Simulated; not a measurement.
Results of a calculation; reference values are marked as such.
Ac36.8+, 52.2 electrons, occupied as [Ar] 3d10 4s2 4p5.2 4d10 4f7 (fractional occupations, a model configuration). Code: a radial shooting solver on a logarithmic mesh with Libxc functionals. Model: Dirac Kohn-Sham, BLYP, spin-unpolarised, spherical densities, finite nucleus; open shells are shared between the two j in proportion to 2j + 1; Fermi nuclear charge, rms radius 5.6697 fm.

Normalised radial functions P(r) = r R(r) (large component), r in bohr:

| r | 4p1/2 | 4d5/2 |
|---|---|---|
| 0.0007179 | 0.0332 | 0.0000 |
| 0.0009127 | 0.0416 | 0.0000 |
| 0.00117 | 0.0526 | 0.0000 |
| 0.001487 | 0.0664 | 0.0001 |
| 0.00189 | 0.0843 | 0.0002 |
| 0.002403 | 0.1079 | 0.0004 |
| 0.003055 | 0.1388 | 0.0007 |
| 0.003914 | 0.1812 | 0.0015 |
| 0.004976 | 0.2350 | 0.0029 |
| 0.006326 | 0.3044 | 0.0057 |
| 0.008042 | 0.3920 | 0.0110 |
| 0.01022 | 0.4982 | 0.0208 |
| 0.013 | 0.6192 | 0.0387 |
| 0.01665 | 0.7465 | 0.0721 |
| 0.02117 | 0.8456 | 0.1279 |
| 0.02691 | 0.8779 | 0.2193 |
| 0.03421 | 0.7859 | 0.3596 |
| 0.04349 | 0.5124 | 0.5571 |
| 0.05574 | 0.0191 | 0.8100 |
| 0.07085 | -0.5861 | 1.0512 |
| 0.09007 | -1.1050 | 1.1834 |
| 0.1145 | -1.2277 | 1.0592 |
| 0.1456 | -0.7133 | 0.5570 |
| 0.1865 | 0.4020 | -0.3288 |
| 0.2371 | 1.5293 | -1.2652 |
| 0.3015 | 2.0624 | -1.8536 |
| 0.3832 | 1.7701 | -1.8124 |
| 0.4872 | 1.0271 | -1.2575 |
| 0.6243 | 0.3756 | -0.5853 |
| 0.7936 | 0.0854 | -0.1791 |
| 1.009 | 0.0106 | -0.0323 |

4p1/2: eigenvalue -2336.7 eV, 2 radial nodes at r = 0.0562, 0.172 bohr, <r> = 0.323 bohr, 90 % of the charge inside 0.465 bohr. 4d5/2: eigenvalue -1849.4 eV, 1 radial node at r = 0.172 bohr, <r> = 0.353 bohr, 90 % of the charge inside 0.517 bohr.

Time and hardware: the run behind this took 0.12 s of wall time on one thread (processor not recorded).
